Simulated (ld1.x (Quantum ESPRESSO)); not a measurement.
## PBE PAW dataset for I, scalar-relativistic all-electron reference.

```
Element                 : iodine
Generator               : ld1.x (Quantum ESPRESSO) 7.5
Type                    : PAW
Functional              : PBE
Relativity              : scalar-relativistic
Frozen core             : [Kr] 4d10
Valence charge          : 7
Reference configuration : 5s2 5p2 (charge +3)
Partial waves           : 5s (bound): rcut 1.45, rcutus 1.55 bohr; 5s channel at -2.85 Ry: rcut 1.45, rcutus 1.55 bohr; 5p (bound): rcut 1.60, rcutus 1.85 bohr; 5p channel at -1.4 Ry: rcut 1.60, rcutus 1.85 bohr
Local potential         : all-electron potential smoothed inside 1.30 bohr (lloc = -1)
Core correction         : Bessel-smoothed model core inside 1.50 bohr
Augmentation charge     : BESSEL, radius 1.05 bohr
```

All-electron outer shells of the reference configuration (PBE, scalar-relativistic, ld1.x):

```
shell  level (eV)  outermost node (bohr)  outermost maximum (bohr)
   5s      -46.46                   0.88                      1.66
   5p      -34.29                   0.95                      1.88
```

(1) Does the generator finish with these settings?

Results:

(1) No. ld1.x (Quantum ESPRESSO) 7.5 stopped with "new_paw_hamiltonian: negative rho": the spherical valence density built from the smooth waves and the augmentation charge turned negative at some radius.

Run time: the calculation behind this lasted 0.12 s of wall time on one thread (processor not recorded).
